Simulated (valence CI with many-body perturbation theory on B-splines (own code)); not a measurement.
# Level structure of Cm⁸³⁺

Calculated by configuration interaction combined with many-body perturbation theory (CI+MBPT): three valence electrons over a frozen Dirac-Fock core [Ne], a basis of 11 s, 11 p, 9 d, 7 f, 5 g, 2 h, 1 i functions for each j, with the one-electron correlation potential Σ1 (screened to all orders), the two-electron term Σ2, the three-electron term Σ3, Breit, model QED; selected single and double excitations, second order for the rest (own B-spline code, finite nucleus).

No measured spectrum was set against this ion. As an estimate, large intervals hold to a few tenths of a per cent, small ones and those within an open d or f shell to about a per cent.

Levels 46 to 70 of 70, with energies above the lowest level, (3s^2 3p1/2) J=1/2. "Leading %" is the weight of the configuration and term that name the level; weights of strongly mixed levels are sums over their largest components and can fall short. In the jj column 3d3/2^4 stands for four electrons in 3d with j = 3/2.

```
No.  Configuration  Term    J  E (eV)  Leading %   Second component                Leading jj
 46       3s 3p 3d   2P°  1/2  3482.1         82   9 % 3s 3p 3d 4D°     3s 3p3/2 3d5/2 (98 %)
 47         3s 3d2    4F  3/2  3489.1         41     21 % 3p2 3d 2D         3s 3d3/2^2 (50 %)
 48       3s 3p 3d   2P°  3/2  3498.7         72  10 % 3s 3p 3d 4P°    3s 3p3/2 3d5/2 (100 %)
 49       3s 3p 3d   2D°  5/2  3501.0         61  22 % 3s 3p 3d 2F°     3s 3p3/2 3d5/2 (98 %)
 50         3s 3d2    4F  5/2  3509.4         28     18 % 3s 3d2 2D         3s 3d3/2^2 (64 %)
 51         3s 3d2    4P  1/2  3534.4         41     26 % 3s 3d2 2S         3s 3d3/2^2 (75 %)
 52         3p2 3d    4D  7/2  3691.2         48     29 % 3p2 3d 4F  3p1/2 3p3/2 3d5/2 (95 %)
 53         3p2 3d    2G  9/2  3697.9         55     29 % 3p2 3d 4F  3p1/2 3p3/2 3d5/2 (84 %)
 54         3p 3d2   4G°  5/2  3699.6         50    37 % 3p 3d2 2F°     3p1/2 3d3/2^2 (100 %)
 55         3p2 3d    2P  3/2  3706.7         50     19 % 3p2 3d 4P  3p1/2 3p3/2 3d5/2 (92 %)
 56         3p2 3d    2D  5/2  3710.2         38     16 % 3p2 3d 2F  3p1/2 3p3/2 3d5/2 (84 %)
 57         3p2 3d    2F  7/2  3721.9         34     31 % 3s 3d2 4F  3p1/2 3p3/2 3d5/2 (56 %)
 58         3p2 3d    4P  5/2  3729.9         44     28 % 3p2 3d 2F  3p1/2 3p3/2 3d5/2 (92 %)
 59         3p2 3d    2P  1/2  3742.0         38     32 % 3p2 3d 2S  3p1/2 3p3/2 3d5/2 (75 %)
 60         3s 3d2    4F  5/2  3746.6         56     19 % 3s 3d2 4P     3s 3d3/2 3d5/2 (97 %)
 61         3p2 3d    2D  3/2  3749.7         50     15 % 3p2 3d 4D  3p1/2 3p3/2 3d5/2 (85 %)
 62         3s 3d2    4F  7/2  3754.9         48     23 % 3p2 3d 2F     3s 3d3/2 3d5/2 (66 %)
 63         3s 3d2    4P  3/2  3756.5         79     10 % 3s 3d2 2D     3s 3d3/2 3d5/2 (99 %)
 64         3p 3d2   2P°  1/2  3762.9         49    36 % 3p 3d2 4D°     3p1/2 3d3/2^2 (100 %)
 65         3p 3d2   2D°  3/2  3763.9         43    32 % 3p 3d2 4F°      3p1/2 3d3/2^2 (99 %)
 66         3s 3d2    2G  9/2  3774.1         61     24 % 3s 3d2 4F     3s 3d3/2 3d5/2 (84 %)
 67         3s 3d2    2G  7/2  3783.4         60     21 % 3s 3d2 2F     3s 3d3/2 3d5/2 (84 %)
 68         3s 3d2    2F  5/2  3784.0         42     26 % 3s 3d2 4P     3s 3d3/2 3d5/2 (78 %)
 69         3s 3d2    2P  3/2  3794.6         36     21 % 3s 3d2 2D     3s 3d3/2 3d5/2 (76 %)
 70         3s 3d2    2P  1/2  3806.7         48     25 % 3s 3d2 4P     3s 3d3/2 3d5/2 (73 %)
```

The run behind this took 78 s of wall time on one thread of Arm Neoverse V2. The host was shared with other jobs.
